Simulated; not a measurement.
Two members of one family (Series VX2L2 tetrahedral), computed with an electronic-structure code in the gas phase. HOMO and LUMO are taken over both spins. The spins of the ions were chosen, not always searched. Names give formal oxidation states. A dash marks a value that wasn't run or was left out as unsound. The structures are stationary points that may keep the symmetry of their start. Remarks come from the PBE and PBE0 runs and from stability tests at other levels; not every state was tested.

First: VBr2(PH3)2 (quartet, charge 0, r2SCAN-D4/def2-SVP geometry; oxidised ion triplet).

```xyz
11

V    -0.119   -0.520    1.216
Br   -2.514   -0.071    0.854
Br    1.419   -1.526    2.757
P     0.306    1.771    0.439
H     1.598    2.335    0.230
H    -0.221    2.807    1.257
H    -0.285    2.179   -0.788
P    -0.020   -1.517   -1.019
H    -0.571   -0.794   -2.110
H    -0.770   -2.711   -1.183
H     1.177   -1.954   -1.654
```

```json
{"level": "PBE-D4/def2-SVP", "HOMO (eV)": "-3.95", "LUMO (eV)": "-2.98", "gap (eV)": "0.98", "vertical IE (eV)": "–"}
{"level": "PBE-D4/def2-TZVP", "HOMO (eV)": "-4.27", "LUMO (eV)": "-3.32", "gap (eV)": "0.95", "vertical IE (eV)": "6.85"}
{"level": "r2SCAN-D4/def2-TZVP", "HOMO (eV)": "-4.69", "LUMO (eV)": "-2.98", "gap (eV)": "1.72", "vertical IE (eV)": "7.13"}
{"level": "PBE0-D4/def2-TZVP", "HOMO (eV)": "-5.92", "LUMO (eV)": "-2.00", "gap (eV)": "3.92", "vertical IE (eV)": "7.33"}
{"level": "ωB97X-V/def2-TZVP", "HOMO (eV)": "-8.24", "LUMO (eV)": "0.00", "gap (eV)": "8.23", "vertical IE (eV)": "–"}
```

Metal–donor distances: 2 × Br 2.40 to 2.46 Å, 2 × P 2.45 to 2.46 Å. Remarks: spin-contaminated (⟨S²⟩ up to 1.52) (doublet).

Second: VCl2(IH)2 (quartet, charge 0, r2SCAN-D4/def2-SVP geometry; oxidised ion triplet).

```xyz
21

V     0.718   -0.751    1.603
Cl    1.998   -2.383    0.412
Cl   -0.469    0.783    3.003
C    -1.000   -1.231    0.558
N    -2.252   -0.730    0.726
C    -3.161   -1.297   -0.144
C    -2.455   -2.198   -0.895
N    -1.152   -2.133   -0.444
H    -2.412   -0.029    1.450
H    -4.214   -1.028   -0.163
H    -2.777   -2.863   -1.694
H    -0.343   -2.674   -0.753
C     1.434    0.776    0.410
N     2.290    0.691   -0.641
C     2.561    1.925   -1.196
C     1.847    2.835   -0.463
N     1.177    2.107    0.500
H     2.654   -0.224   -0.909
H     3.226    2.063   -2.045
H     1.770    3.916   -0.554
H     0.562    2.446    1.240
```

Question: Estimate the same table for the second.

Answer: 
| level | HOMO (eV) | LUMO (eV) | gap (eV) | vertical IE (eV) |
| --- | --- | --- | --- | --- |
| PBE-D4/def2-SVP | -2.47 | -1.69 | 0.79 | – |
| PBE-D4/def2-TZVP | -2.84 | -1.98 | 0.86 | 5.68 |
| r2SCAN-D4/def2-TZVP | -3.31 | -1.73 | 1.58 | 5.91 |
| PBE0-D4/def2-TZVP | -4.76 | -0.86 | 3.90 | 6.08 |
| ωB97X-V/def2-TZVP | -7.14 | 1.21 | 8.35 | – |

Metal–donor distances: 2 × Cl 2.39 Å, 2 × C 2.07 Å. Remarks: spin-contaminated (⟨S²⟩ up to 1.56) (doublet).

Wall-clock times with 11 to 21 atoms in the input: PBE-D4/def2-SVP single point (2 runs), 2 to 2.9 s each; PBE-D4/def2-TZVP single point (4 runs), 3.4 to 16 s each; r2SCAN-D4/def2-TZVP single point (4 runs), 8 to 30 s each; PBE0-D4/def2-TZVP single point (4 runs), 11 to 58 s each; r2SCAN-D4/def2-SVP relaxation (2 runs), 19 to 40 s each; wB97X-V/def2-TZVP single point (2 runs), 22 s to 2.2 min each. They ran on 4 to 8 threads of Intel Xeon 6975P-C. Launch command of the longest: `dft run in.yaml --threads 8 --pin off --events-out ev --progress --plain --max-ram 19148MiB`. This isn't a like-for-like benchmark. The hosts were shared, and the program was a development build.
